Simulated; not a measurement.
**Worked example: the interaction energy**

The pair of F⁻ (SMILES [F-], atom 1) and OCS (SMILES O=C=S, atoms 2–4), both closed shells, in one local arrangement (a lower one may exist), relaxed at PBE0-D4/def2-TZVPD:

```
4
angstrom
F 0.9183 -0.1645 -2.5725
O -0.7486 0.1348 2.0871
C -0.3513 0.0629 0.9850
S 0.1817 -0.0332 -0.4995
```

Both fragments are computed in the basis of the whole pair.

Computed with an electronic-structure code (basis: def2-TZVPPD and def2-QZVPPD); correlated methods freeze the cores.

Energies in eV:

| quantity | pair | first fragment | second fragment |
| --- | --- | --- | --- |
| Hartree–Fock, triple zeta (X = 3) | -16593.90541 | -2706.33207 | -13886.97326 |
| Hartree–Fock, quadruple zeta (X = 4) | -16594.41573 | -2706.42188 | -13887.38144 |
| MP2 correlation, X = 3 | -22.94367 | -7.83591 | -14.97926 |
| MP2 correlation, X = 4 | -24.73274 | -8.49790 | -16.05828 |
| CCSD(T) correlation, X = 3 | -23.99541 | -7.94253 | -15.91769 |

(1) Work out the interaction energy at the basis limit: extrapolate Hartree–Fock as E(X) = E∞ + A exp(−7.88 √X) and the MP2 correlation as E(X) = E∞ + B X^−2.97 (the exponents that Neese and Valeev fitted for def2-TZVPP and QZVPP, reused here for the diffuse sets), then add CCSD(T) − MP2 in triple zeta.

The T1 diagnostic stays at or below 0.023.

## Answers

(1) Each step is linear, so take the differences first (pair − first fragment − second fragment): Hartree–Fock -0.60008 (X = 3) and -0.61241 (X = 4); MP2 correlation -0.12850 and -0.17656; CCSD(T) correlation -0.13519.
Two points give E∞ = E(4) + w [E(4) − E(3)], with w = 1/(exp(7.88 (2 − √3)) − 1) = 0.1377 for Hartree–Fock and w = 1/((4/3)^2.97 − 1) = 0.7407 for the correlation.
Hartree–Fock: -0.61241 + 0.1377 × (-0.01233) = -0.6141 eV.
MP2 correlation: -0.17656 + 0.7407 × (-0.04806) = -0.2122 eV.
CCSD(T) − MP2: -0.13519 − (-0.12850) = -0.0067 eV.
Sum: -0.6141 + (-0.2122) + (-0.0067) = -0.8330 eV, or -19.21 kcal/mol. Plain CCSD(T) in triple zeta gives -0.7353 eV, so the larger basis shifts the result by -0.0977 eV.

For scale, one of the runs: CCSD(T)/def2-TZVPPD, 168 basis functions, launched by `dft run in.yaml --threads 2 --pin off --events-out ev --progress --plain --max-ram 5222MiB`. Time: 36 s of wall clock on 2 CPU threads of an Arm Neoverse V1; the host was shared. Peak host memory: 1.4 GiB.
